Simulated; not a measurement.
Pa9+, configuration [Hg] 6p2 (the NIST ground configuration). Method: Dirac Kohn-Sham, PBE, spin-unpolarised, spherical densities, finite nucleus; open shells fill j = l - 1/2 first; Fermi nuclear charge, rms radius 5.6995 fm; computed with a radial shooting solver on a logarithmic mesh with Libxc functionals.

X-ray form factor f0, the Fourier transform of the density (f0(0) = 82):

sin(theta)/lambda (1/angstrom),f0 (electrons)
0.05,81.484
0.1,79.989
0.15,77.667
0.2,74.730
0.25,71.414
0.3,67.930
0.4,61.091
0.5,54.960
0.6,49.690
0.8,41.302
1,34.945
1.25,28.763
1.5,23.891
2,17.445

Time and hardware: the run behind this took 0.19 s (wall time) on one thread (processor not recorded).
